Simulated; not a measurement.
Values are calculated unless marked as measured or tabulated.
Species: Bh5+. Configuration: [Rn] 5f14 6d1 6f1 (not the ground configuration). Code: a radial shooting solver on a logarithmic mesh with Libxc functionals. Model: scalar-relativistic Kohn-Sham, r2SCAN, spin-unpolarised, spherical densities, finite nucleus; meta-GGA in the generalised Kohn-Sham scheme; Fermi nuclear charge, rms radius 5.97 fm (estimated from 0.836 A^(1/3) + 0.57 fm).

Radial electron density D(r) = 4 pi r^2 rho(r):

r (bohr),D(r) (e/bohr)
0.001414,72.89
0.001932,96.34
0.002639,121.9
0.003634,146.2
0.004965,161.8
0.006783,163.6
0.009341,151.6
0.01276,140.1
0.01743,151.5
0.02401,192.2
0.0328,220.8
0.04481,198.4
0.06171,174.9
0.0843,209.7
0.1152,201.9
0.1586,146.3
0.2167,166.1
0.296,128.4
0.4077,66.08
0.5569,65.56
0.7608,45.33
1.048,23.64
1.431,10.23
1.956,2.665
2.693,0.6814
3.679,0.2745
5.026,0.05332
6.922,0.002238

D(r) has 5 maxima, at r = 0.00602, 0.0336, 0.0966, 0.229, 0.531 bohr, and minima at 0.0133, 0.0593, 0.166, 0.445 bohr, inside which lie 1.78, 10.56, 30.36, 62.87 electrons.

Time and hardware: the run behind this took 0.22 s of wall time on one thread (processor not recorded).
